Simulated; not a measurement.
Gas-phase electronic energies from the program, PBE0-D4/def2-TZVP geometries. CBS: MP2 limit from def2 TZ/QZ plus the TZ coupled-cluster correction, frozen cores. This one scheme is used for every species. Functionals use def2-TZVPP. Each species was taken in one conformer, which may not be the lowest.

`[CH3][Al]([SH])[SH]` + `NBO` → `[CH3][Al]([OH])[SH]` + `NBS`  (redistribution)

```csv
species,B2PLYP energy (Eh)
`[CH3][Al]([SH])[SH]`,-1079.67107
`NBO`,-157.27821
`[CH3][Al]([OH])[SH]`,-756.82089
`NBS`,-480.11890
```

Problem. Work out ΔE.

Solution. ΔE = (-756.82089) + (-480.11890) − (-1079.67107) − (-157.27821) = 0.00949 Eh = +24.9 kJ/mol. CCSD(T)/CBS gives +26.6 kJ/mol.

Largest T1 diagnostic among the species: 0.012.

In def2-TZVPP, CCSD(T) changes the Hartree–Fock value by −7.5 kJ/mol (the triples alone add −0.5 kJ/mol) and MP2 changes it by −9.3 kJ/mol.

Wall times of runs on species here: PBE0-D4/def2-TZVP vibrational analysis (3 runs), 53 s to 2.7 min each. They ran on 2 threads (processor not recorded). Development build of the program.
